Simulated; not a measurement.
Reactions of CH8N2OSi, SMILES `NC(N)(O)[SiH3]`.

Gas-phase electronic energies from the program, PBE0-D4/def2-TZVP geometries. CCSD(T)/CBS is the MP2 limit (def2-TZVPP, def2-QZVPP) plus CCSD(T) − MP2 in def2-TZVPP, frozen cores. This one scheme is used for every species. Functionals use def2-TZVPP. def2 core potentials past Kr. For In outer-core shells are correlated without core-valence functions, which leaves a few kJ/mol of doubt a bond. One conformer a species, not always the lowest.

```
                                                                                reaction  CCSD/CBS(def2) (eV)  MP2/CBS(def2) (eV)  B2PLYP (eV)  CCSD(T)/CBS(def2) (eV)
                     `NC(N)(O)[SiH3]` + `N=C(O)[SiH3]` → `N=C([SiH3])O[SiH3]` + `NC(N)O`                -1.23               -1.22        -1.22                   -1.19
`NC(N)(O)[SiH3]` + `[OH][In]([SH])[O][SiH3]` → `[SiH3][O][In]([SH])[O][SiH3]` + `NC(N)O`                -1.44               -1.39        -1.41                   -1.38
                               `NC(N)(O)[SiH3]` + `COB(O)S` → `COB(S)O[SiH3]` + `NC(N)O`                -1.28               -1.24        -1.27                   -1.22
                                       `NC(N)(O)[SiH3]` + `NBO` → `NBO[SiH3]` + `NC(N)O`                -1.31               -1.27        -1.31                   -1.25
                                     `NC(N)(O)[SiH3]` + `BNC` → `BN(C)[SiH3]` + `NC(N)O`                -0.73               -0.73        -0.70                   -0.70
```

Largest T1 diagnostic: 0.016, for `[OH][In]([SH])[O][SiH3]`.

Wall-clock times of runs on species here (7 to 13 atoms): PBE0-D4/def2-TZVPP single point (12 runs), 0.85 to 9.5 s each on 2 to 4 threads, plus one NVIDIA H100 GPU for 2 of the runs; PBE0-D4/def2-TZVP vibrational analysis (7 runs), 28 s to 3.8 min each on 2 to 4 threads. They ran on various AMD EPYC, Arm Neoverse and Intel Xeon processors (where recorded). Some hosts and some GPUs were shared, so the times are rough. The program was a development build.
